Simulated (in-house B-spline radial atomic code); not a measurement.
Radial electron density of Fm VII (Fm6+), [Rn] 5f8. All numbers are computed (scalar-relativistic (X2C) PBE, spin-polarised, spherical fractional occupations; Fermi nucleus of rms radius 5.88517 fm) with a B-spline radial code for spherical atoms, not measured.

One-electron X2C: radii and densities carry no picture-change correction, so inner-shell <1/r> comes out high (for 1s by about 2 % at Z = 33, 5 % at 54, 10 % at 75, 30 % at 118) and <r> low.

Columns: r (bohr), 4πr²n(r) (electrons per bohr), bar.

```
  0.0002    10.91 ##
0.000248    14.06 ###
0.000308    17.97 ####
0.000382    22.75 #####
0.000474    28.61 ######
0.000587    35.65 ########
0.000729    44.24 ##########
0.000904    54.38 ############
 0.00112    66.17 ##############
 0.00139    79.76 #################
 0.00173    95.08 #####################
 0.00214      111 ########################
 0.00266    127.4 ############################
 0.00329    142.3 ###############################
 0.00409    154.7 ##################################
 0.00507    162.1 ###################################
 0.00629      163 ####################################
  0.0078    157.1 ##################################
 0.00967    145.9 ################################
   0.012      134 #############################
  0.0149    128.5 ############################
  0.0185    136.3 ##############################
  0.0229    158.3 ##################################
  0.0284    185.9 #########################################
  0.0353      202 ############################################
  0.0437    193.5 ##########################################
  0.0542    169.2 #####################################
  0.0673    158.1 ##################################
  0.0835    176.8 #######################################
   0.104      197 ###########################################
   0.128    178.5 #######################################
   0.159    136.5 ##############################
   0.198    128.3 ############################
   0.245    146.3 ################################
   0.304    130.2 ############################
   0.377    82.16 ##################
   0.468    54.76 ############
   0.581    51.51 ###########
    0.72    43.54 #########
   0.893    29.74 ######
    1.11    19.73 ####
    1.37    12.65 ###
    1.71    5.951 #
    2.12    1.839 
    2.62   0.3409 
    3.25  0.03153 
    4.04 0.001204 
    5.01 1.802e-05
```

On this grid the curve has 4 maxima, near 0.00629, 0.0353, 0.104, 0.245 bohr.

The 5f down radial function P(r) = rR(r), positive near the nucleus:

```tsv
r (bohr)	P
0.0149	0.001097
0.0229	0.004726
0.0353	0.01895
0.0542	0.0662
0.0835	0.1931
0.128	0.4215
0.198	0.5995
0.304	0.3249
0.468	-0.4829
0.72	-1.085
1.11	-0.9137
1.71	-0.4066
2.62	-0.08666
4.04	-0.005574
```

Run time: the run behind this needed 0.39 s of wall time on one thread (processor not recorded).
